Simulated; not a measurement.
Reactions of CH9BOSi2, SMILES `CBO[SiH2][SiH3]`.

Computed with an electronic-structure code on PBE0-D4/def2-TZVP structures; ΔE is electronic, products minus reactants. CBS: MP2 limit from def2 TZ/QZ plus the TZ coupled-cluster correction, frozen cores. This one scheme is used for every species. DFT in def2-TZVPP. Elements past krypton have def2 core potentials. For Ge, I outer-core shells are correlated without core-valence functions, which leaves a few kJ/mol of doubt a bond. Scalar relativity is left out up to krypton. Each species was taken in one conformer, which may not be the lowest. Close contacts that the SMILES don't draw, and that count in the energies: H···Al 1.95 Å in `CB[NH][AlH2]`; S···B 2.24 Å in `CBC(C)=S`.

```json
{"reaction": "`CBO[SiH2][SiH3]` + `NBCN` → `NB[SiH2][SiH3]` + `CBOCN`", "CCSD(T)/CBS(def2) (kJ/mol)": "136"}
{"reaction": "`CBO[SiH2][SiH3]` + `O[SiH2][NH][AlH2]` → `CB[NH][AlH2]` + `O[SiH2]O[SiH2][SiH3]`", "CCSD(T)/CBS(def2) (kJ/mol)": "-36"}
{"reaction": "`CBO[SiH2][SiH3]` + `C=CC(O)(F)F` → `CBC(O)(F)F` + `C=CO[SiH2][SiH3]`", "CCSD(T)/CBS(def2) (kJ/mol)": "?"}
{"reaction": "`CBO[SiH2][SiH3]` + `CC(=O)[SiH2]N` → `N[SiH2][SiH2][SiH3]` + `CBOC(C)=O`", "CCSD(T)/CBS(def2) (kJ/mol)": "57"}
{"reaction": "`CBO[SiH2][SiH3]` + NH₃ → `CBN` + `O[SiH2][SiH3]`", "CCSD(T)/CBS(def2) (kJ/mol)": "3"}
{"reaction": "`CBO[SiH2][SiH3]` + `O[SiH2]I` → `CB[SiH](O)I` + `O[SiH2][SiH3]`", "CCSD(T)/CBS(def2) (kJ/mol)": "?"}
{"reaction": "`CBO[SiH2][SiH3]` + `CC[O][AlH2]` → `[AlH2][O]C[SiH2][SiH3]` + `CBOC`", "CCSD(T)/CBS(def2) (kJ/mol)": "154"}
{"reaction": "`CBO[SiH2][SiH3]` + `N=CO` → `N=C(O)[SiH2][SiH3]` + `CBO`", "CCSD(T)/CBS(def2) (kJ/mol)": "81"}
{"reaction": "`CBO[SiH2][SiH3]` + `CC(=S)CF` → `CBC(C)=S` + `FCO[SiH2][SiH3]`", "CCSD(T)/CBS(def2) (kJ/mol)": "?"}
{"reaction": "`CBO[SiH2][SiH3]` + `[SH][GeH3]` → `CB[S][GeH3]` + `O[SiH2][SiH3]`", "CCSD(T)/CBS(def2) (kJ/mol)": "44"}
```

(1) Fill in the missing values. (Best estimate.)

Largest T1 diagnostic: 0.018, for `CBC(C)=S`.

Results:

(1) The program gave: `CBO[SiH2][SiH3]` + `C=CC(O)(F)F` → `CBC(O)(F)F` + `C=CO[SiH2][SiH3]`: +204.6 kJ/mol; `CBO[SiH2][SiH3]` + `O[SiH2]I` → `CB[SiH](O)I` + `O[SiH2][SiH3]`: +149.8 kJ/mol; `CBO[SiH2][SiH3]` + `CC(=S)CF` → `CBC(C)=S` + `FCO[SiH2][SiH3]`: +144.2 kJ/mol.

Wall-clock times of runs on species here (4 to 14 atoms): PBE0-D4/def2-TZVPP single point (29 runs), 0.46 to 14 s each on 2 to 4 threads; PBE0-D4/def2-TZVP relaxation (29 runs), 2.4 s to 3.9 min each on 2 to 4 threads; PBE0-D4/def2-TZVP vibrational analysis (16 runs), 7.5 s to 4.1 min each on 2 to 4 threads; CCSD(T)/def2-TZVPP single point (29 runs), 1.6 s to 18 min each on 2 to 4 threads, plus one NVIDIA H100 GPU for one of the runs. They ran on various AMD EPYC, Arm Neoverse and Intel Xeon processors (where recorded). Some hosts and some GPUs were shared, and the program was a development build.
